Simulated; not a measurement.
Dy III, 64 electrons, occupied as [Xe] 4f10 (the NIST ground configuration). Calculated with a radial shooting solver on a logarithmic mesh with Libxc functionals: scalar-relativistic Kohn-Sham, r2SCAN, spin-polarised, spherical densities, finite nucleus; open shells are filled with parallel spins first (spin-orbit coupling, left out, can overturn this in heavy ions); meta-GGA in the generalised Kohn-Sham scheme; Fermi nuclear charge, rms radius 5.2218 fm.

Local quantities along the radius. ELF = 1/(1 + alpha^2) is the electron localisation function; alpha = (tau - tau_W)/tau_unif compares the Pauli kinetic energy density with that of the uniform gas (summed over spins). tau is taken from the large components.

```
   r/bohr * ELF (the largest magnitude, 0.999, reaches the edge; | marks zero)
 0.002211 |                                                      *
 0.002997 |                                                      *
 0.004062 |                                                      *
 0.005505 |                                                      *
 0.007461 |                                                      *
  0.01019 |                                                     *
  0.01381 |                                                  *
  0.01872 |                                       *
  0.02537 |                     *
  0.03439 |                  *
   0.0466 |                               *
  0.06316 |                                        *
   0.0856 |                                *
    0.116 |                  *
   0.1572 |                               *
   0.2131 |                                        *
   0.2888 |                   *
   0.3914 |                   *
   0.5304 |                                       *
   0.7189 |                             *
   0.9743 |                 *
    1.331 |                             *
    1.804 |                               *
    2.445 |            *
    3.313 |*
     4.49 *
    6.086 *
```

On this mesh the ELF has minima near r = 0.030, 0.12, 0.34, 0.97 bohr, which separate the shells, and maxima near 0.063 (0.74), 0.21 (0.74), 0.53 (0.72), 1.5 (0.61).

Self-consistent cycle (total energy in hartree, residual of the potential): 1: -12144.19959, 1e+01; 2: -12154.44911, 4e+00; 3: -12156.47711, 1e+00; 4: -12156.11281, 2e+00; 5: -12156.90477, 7e-02; 6: -12156.91048, 7e-02; 7: -12156.91142, 2e-02; 8: -12156.91151, 4e-03; 9: -12156.91151, 9e-04; 10: -12156.91151, 2e-04; 11: -12156.91151, 4e-06.

The calculation behind this took 0.24 s of wall time on one thread of Arm Neoverse V2. The host was shared, so the time is rough.
